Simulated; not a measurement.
The numbers below are computed, except where a source is named.
All-electron atom: the arsenic ion As2+ in [Ar] 3d10 4s2 4p1. Code: a radial shooting solver on a logarithmic mesh with Libxc functionals. Model: scalar-relativistic Kohn-Sham, AM05, spin-polarised, spherical densities, finite nucleus; open shells are filled with parallel spins first; Fermi nuclear charge, rms radius 4.0968 fm.

Local quantities along the radius. ELF = 1/(1 + alpha^2) is the electron localisation function; alpha = (tau - tau_W)/tau_unif compares the Pauli kinetic energy density with that of the uniform gas (summed over spins). tau is taken from the large components.

r (bohr),ELF,alpha
0.002347,1.000,0.01892
0.00313,1.000,0.01974
0.004208,1.000,0.02133
0.005613,0.999,0.02392
0.007486,0.999,0.02817
0.009984,0.999,0.03528
0.01332,0.998,0.04787
0.01776,0.995,0.07200
0.02388,0.985,0.1255
0.03185,0.941,0.2512
0.04248,0.754,0.5709
0.05666,0.403,1.217
0.07557,0.299,1.530
0.1008,0.523,0.9544
0.1344,0.764,0.5556
0.1807,0.758,0.5656
0.2411,0.403,1.217
0.3215,0.257,1.699
0.4288,0.611,0.7978
0.5719,0.774,0.5401
0.7628,0.678,0.6891
1.026,0.337,1.403
1.368,0.213,1.920
1.824,0.528,0.9457
2.433,0.713,0.6338
3.246,0.424,1.165
4.329,0.051,4.317
5.82,0.001,30.20

On this mesh the ELF has minima near r = 0.076, 0.28, 1.4 bohr, which separate the shells, and maxima near 0.16 (0.80), 0.57 (0.77), 2.4 (0.71).

Timing: the run behind this took 0.25 s of wall time on one thread of Arm Neoverse N1. The host was shared with other jobs, which can slow a run.
